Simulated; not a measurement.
Md68+, 33 electrons, occupied as [Ar] 3d10 4s2 4p2 6p1 (not the ground configuration). All-electron calculation, Dirac Kohn-Sham, PBE, spin-unpolarised, spherical densities, finite nucleus; open shells fill j = l - 1/2 first; Fermi nuclear charge, rms radius 5.89 fm (estimated from 0.836 A^(1/3) + 0.57 fm). Program: a radial shooting solver on a logarithmic mesh with Libxc functionals.

Normalised radial functions P(r) = r R(r) (large component), r in bohr:

r          3d3/2
0.002131  0.0025
0.002775  0.0045
0.003613  0.0081
0.004705  0.0147
0.006127  0.0269
0.007978  0.0494
0.01039   0.0903
0.01353   0.1636
0.01761   0.2910
0.02293   0.5030
0.02986   0.8348
0.03889   1.3100
0.05063   1.9081
0.06593   2.5223
0.08585   2.9427
0.1118    2.9249
0.1456    2.3683
0.1895    1.4743
0.2468    0.6537
0.3214    0.1863
0.4185    0.0298
0.5449    0.0022
0.7096    0.0001
0.9239    0.0000
1.203     0.0000
1.567     0.0000
2.04      0.0000

3d3/2: eigenvalue -9107.8 eV, 0 radial nodes, <r> = 0.116 bohr, 90 % of the charge inside 0.180 bohr.

Time and hardware: the run behind this needed 0.07 s of wall time on one thread (processor not recorded).
